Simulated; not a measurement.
The numbers below are computed, except where a source is named.
U19+, configuration [Xe] 4f14 5d5.

Level of theory: scalar-relativistic Kohn-Sham, PBE, spin-unpolarised, spherical densities, point nucleus (a radial shooting solver on a logarithmic mesh with Libxc functionals).

Energy parts (hartree):
| part | energy |
|---|---|
| total | -27857.7317 |
| kinetic | 32829.0736 |
| electron-nucleus | -69506.5745 |
| Hartree | 9276.4039 |
| exchange-correlation | -456.6348 |

Orbitals (lengths in bohr, moments of r in powers of bohr; r(max) is where P^2 peaks; r(90%) holds 90 % of the orbital's charge):
orbital  occ.  eigenvalue (hartree)    r(max)  <1/r>  r(90%)
1s          2             -4281.800  0.008112  123.1  0.0253
2s          2             -812.5607   0.04826  28.98  0.0895
2p          6             -677.0721   0.04127  24.15  0.0874
3s          2             -215.9875    0.1366  10.68   0.217
3p          6             -178.3884    0.1394  9.324   0.227
3d         10             -145.9284    0.1140  8.652   0.214
4s          2             -65.61397    0.3039  4.668   0.456
4p          6             -53.30262    0.3248  4.107   0.496
4d         10             -40.96833    0.3276  3.716   0.526
4f         14             -27.91515    0.2840  3.382   0.541
5s          2             -24.94751    0.6242  2.170   0.908
5p          6             -20.90881    0.6872  1.911    1.01
5d          5             -16.54978    0.7569  1.672    1.13

The highest occupied level is 5d at -450.34 eV. For comparison, the ionisation energy in NIST's Atomic Spectra Database is 458 eV (theoretical). In exact Kohn-Sham theory the highest level is minus the ionisation energy; the functional's error, spin-orbit coupling or QED terms that a run lacks, the filling of open shells and the uncertainty of a tabulated value can all part the two. The density falls to 0.001 e/bohr^3 at r = 1.81 bohr.

Beside tabulated values, note that spin-unpolarised runs miss the spin-polarisation part of the exchange energy of open shells, and scalar-relativistic runs lack spin-orbit coupling.

Time and hardware: the run behind this took 0.17 s of wall time on one thread (processor not recorded).
